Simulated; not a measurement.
`CCBS[SiH3]` and `CC[BH][GeH3]` differ in one atom or group.

PBE0-D4/def2-TZVP geometries, multiplicity 1. Each molecule was computed in one conformer, which needn't be the lowest.

Scalar relativity is left out up to krypton.

```
                                        property  `CCBS[SiH3]`
           HOMO energy (ωB97M-V/def2-TZVPP) / eV        -10.08
            HOMO–LUMO gap (PBE0/def2-TZVPP) / eV          6.81
              HOMO energy (PBE0/def2-TZVPP) / eV         -7.94
              LUMO energy (PBE0/def2-TZVPP) / eV         -1.12
size of the dipole moment (B3LYP/def2-TZVPP) / D          0.57
  size of the dipole moment (PBE/def2-TZVPP) / D          0.51
```

Problem. Give the same properties after the change, and the shifts. (Estimate.)

Solution. The program gave:
```
                                        property  `CC[BH][GeH3]`  shift
           HOMO energy (ωB97M-V/def2-TZVPP) / eV           -9.93   0.15
            HOMO–LUMO gap (PBE0/def2-TZVPP) / eV            6.00  -0.81
              HOMO energy (PBE0/def2-TZVPP) / eV           -7.78   0.16
              LUMO energy (PBE0/def2-TZVPP) / eV           -1.78  -0.66
size of the dipole moment (B3LYP/def2-TZVPP) / D            1.42   0.85
  size of the dipole moment (PBE/def2-TZVPP) / D            1.43   0.92
```

With PBE0 the HOMO rises by 0.16 eV and the LUMO falls by 0.66 eV, so the gap narrows by about 0.82 eV. PBE moves the HOMO by 0.20 eV and ωB97M-V by 0.15 eV. Dipoles are sizes alone; their direction can turn.

B3LYP here is the variant with VWN-RPA as its local correlation; programs differ in this.

Positive LUMOs are unbound, so they and the gaps depend on the basis.

Wall-clock times of runs on species here (13 to 14 atoms): PBE0-D4/def2-TZVPP single point (2 runs), 3.5 to 4.4 s each; B97M-V/def2-TZVPP single point, 5.5 s; wB97M-V/def2-TZVPP single point (2 runs), 14 to 17 s each; PBE0-D4/def2-TZVP relaxation (2 runs), 28 to 47 s each; PBE0-D4/def2-TZVP vibrational analysis, 2.7 min. They ran on 4 threads of Arm Neoverse V1 (where recorded). Some hosts were shared, and the program was a development build.
